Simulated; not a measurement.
Results of a calculation; reference values are marked as such.
Species: the oxygen ion O3+. Configuration: [He] 2s2 2p1. Level of theory: Dirac Kohn-Sham, PBE, spin-unpolarised, spherical densities, finite nucleus; open shells are shared between the two j in proportion to 2j + 1; Fermi nuclear charge, rms radius 2.6991 fm (a radial shooting solver on a logarithmic mesh with Libxc functionals).

Normalised radial functions P(r) = r R(r) (large component), r in bohr:

```
   r/bohr * 1s1/2 (the largest magnitude, 2.01, reaches the edge; | marks zero)
 0.006275 |      *
 0.008437 |        *
  0.01143 |           *
  0.01537 |               *
  0.02083 |                    *
  0.02801 |                         *
  0.03766 |                                *
  0.05104 |                                       *
  0.06862 |                                              *
  0.09226 |                                                   *
    0.125 |                                                      *
   0.1681 |                                                    *
   0.2278 |                                             *
   0.3063 |                                 *
   0.4118 |                    *
   0.5582 |         *
   0.7504 |  *
    1.009 |*
    1.367 *
    1.838 *
    2.491 *
     3.35 *
```

1s1/2: eigenvalue -586.80 eV, 0 radial nodes, <r> = 0.199 bohr, 90 % of the charge inside 0.356 bohr.

The run behind this took 0.05 s of wall time on one thread (processor not recorded).
